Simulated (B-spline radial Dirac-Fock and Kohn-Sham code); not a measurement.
# How the binding energies of Rf⁹⁵⁺ add up

System: the Rf⁹⁵⁺ ion, 1s2 2s2 2p5 (predicted ground configuration); nuclear rms radius 5.9532 fm (A = 267).

Input of the calculation (task.json; shells as n, l, electrons):

```json
{"items": [{
  "Z": 104,
  "q": 95,
  "cfg": [[1, 0, 2], [2, 0, 2], [2, 1, 5]],
  "A": 267,
  "rrms": 5.9532,
  "do": ["binding"]
}]}
```

Command: `python xray_run.py task.json out`

Model: multi-electron Dirac-Fock with separately optimised hole states, Breit and Lamb-shift corrections added in first order. Program: an atomic code on a B-spline grid. Electron correlation is not included. Energies are counted from the vacuum level.

All terms are in eV, carry their sign (relaxation lowers the binding energy) and add up to the binding energy; ⟨r⟩ is the mean radius of the orbital in the initial state.

| subshell | −ε (Koopmans) | relaxation | Breit | self-energy | vacuum polarisation | binding energy | ⟨r⟩ (bohr) |
| --- | --- | --- | --- | --- | --- | --- | --- |
| 1s | 169716.7 | -28.98 | -680.89 | -579.75 | 176.41 | 168603.5 | 0.011 |
| 2s | 41899.6 | -3.25 | -86.40 | -108.57 | 32.55 | 41733.9 | 0.046 |
| 2p | 36171.1 | -3.56 | -89.61 | -14.75 | 1.92 | 36065.1 | 0.047 |

For the deepest level, K (1s), the Breit terms make up -0.404 % of the binding energy, QED -0.239 % and orbital relaxation -0.017 %.

Going to the tabulated ground configuration of the next ion removes an electron from L2,3 (2p), computed at 36065.1 eV. NIST lists 33600 ± 400 eV as the ionisation energy of this species (theoretical), -2465.13 eV from the computed value. Where a p, d or f shell is open in either ion the computed value averages over both j values and all terms, while the table refers to the lowest levels; that difference holds spin-orbit splitting (largest in heavy or highly charged ions), term energies where several electrons share open shells, and correlation, and it can reach 10 % or more.
